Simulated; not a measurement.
Stepwise reaction of `[CH3][Ti]([OH])([OH])[Cl]` with hydrogen chloride, as a gas-phase model of exchange steps in deposition or etching. ΔE in kJ/mol; ΔG adds harmonic PBE0-D4 terms to CCSD(T)/CBS, at 1 bar.

Calculated with an electronic-structure code (gas phase, PBE0-D4/def2-TZVP geometries, no zero-point term in ΔE). CCSD(T)/CBS is the MP2 limit (def2-TZVPP, def2-QZVPP) plus CCSD(T) − MP2 in def2-TZVPP, frozen cores. This one scheme is used for every species. DFT in def2-TZVPP. B3LYP here is the variant with VWN-RPA as its local correlation; programs differ in this. For Ti outer-core shells are correlated without core-valence functions, which leaves a few kJ/mol of doubt a bond. Scalar relativity is left out up to krypton. Each species was taken in one conformer, which may not be the lowest.

| step | reaction | PBE-D4 | B3LYP-D4 | ωB97M-V | CCSD(T)/CBS | ΔG(600 K) |
| --- | --- | --- | --- | --- | --- | --- |
| 2 | `[CH3][Ti]([OH])([Cl])[Cl]` + HCl → `[CH3][Ti]([Cl])([Cl])[Cl]` + H₂O | -21.8 | -19.8 | -17.0 | -24.9 | -6.0 |

(1) Give the row of step 1, `[CH3][Ti]([OH])([OH])[Cl]` + HCl → `[CH3][Ti]([OH])([Cl])[Cl]` + H₂O. (Best estimate.)

(2) By hand: ΔE of the 2 steps together at CCSD(T)/CBS.

Results:

(1) Computed: 
| step | reaction | PBE-D4 | B3LYP-D4 | ωB97M-V | CCSD(T)/CBS | ΔG(600 K) |
| --- | --- | --- | --- | --- | --- | --- |
| 1 | `[CH3][Ti]([OH])([OH])[Cl]` + HCl → `[CH3][Ti]([OH])([Cl])[Cl]` + H₂O | -27.7 | -26.8 | -25.1 | -30.8 | -25.0 |

(2) (-30.8) + (-24.9) = -55.7 kJ/mol, or -27.9 kJ/mol a step.

In ΔE each step is higher than the one before. All are downhill at CCSD(T)/CBS. ΔG lies between -25.0 and -6.0 kJ/mol a step. PBE-D4 differs from CCSD(T)/CBS by 3.1 to 3.1 kJ/mol a step. Isolated molecules leave out the surface, adducts and barriers. Largest T1 diagnostic: 0.022.

Wall-clock times of runs on species here (2 to 10 atoms): CCSD(T)/def2-QZVPP single point (2 runs), 0.95 to 1.4 s each on 2 threads; B3LYP-D4/def2-TZVPP single point (5 runs), 0.25 to 6.5 s each on 2 to 4 threads; PBE0-D4/def2-TZVP relaxation (5 runs), 0.65 to 34 s each on 2 to 4 threads; CCSD(T)/def2-TZVPP single point (5 runs), 0.25 s to 6.5 min each on 2 to 4 threads. They ran on various AMD EPYC, Arm Neoverse and Intel Xeon processors (where recorded). Some hosts were shared, and the program was a development build.
